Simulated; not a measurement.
Md4+, configuration [Rn] 5f11 (the NIST ground configuration). Method: Dirac Kohn-Sham, PBE, spin-unpolarised, spherical densities, point nucleus; open shells are shared between the two j in proportion to 2j + 1; computed with a radial shooting solver on a logarithmic mesh with Libxc functionals.

Unscreened Slater integrals over Kohn-Sham orbitals (eV). Large and small components are both included.

F0(5f7/2,5f7/2): 24.377
F2(5f7/2,5f7/2): 12.178
F4(5f7/2,5f7/2): 7.9853
F6(5f7/2,5f7/2): 5.8768
F0(5f7/2,5f5/2): 24.689
F2(5f7/2,5f5/2): 12.337
F4(5f7/2,5f5/2): 8.0927
G2(5f7/2,5f5/2): 12.314
G4(5f7/2,5f5/2): 8.0807
G6(5f7/2,5f5/2): 5.9492
F0(5f7/2,6p3/2): 18.232
F2(5f7/2,6p3/2): 7.6771
G2(5f7/2,6p3/2): 4.4747
G4(5f7/2,6p3/2): 3.3960
F0(5f7/2,6p1/2): 20.510
G4(5f7/2,6p1/2): 4.9254
F0(5f5/2,5f5/2): 25.013
F2(5f5/2,5f5/2): 12.511
F4(5f5/2,5f5/2): 8.2139
F0(5f5/2,6p3/2): 18.344
F2(5f5/2,6p3/2): 7.5813
G2(5f5/2,6p3/2): 4.2500
G4(5f5/2,6p3/2): 3.2517
F0(5f5/2,6p1/2): 20.673
G2(5f5/2,6p1/2): 6.4962
F0(6p3/2,6p3/2): 15.813
F2(6p3/2,6p3/2): 8.7012
F0(6p3/2,6p1/2): 16.962
G2(6p3/2,6p1/2): 8.4885
F0(6p1/2,6p1/2): 18.558

Time and hardware: the run behind this took 0.29 s on one thread (processor not recorded).
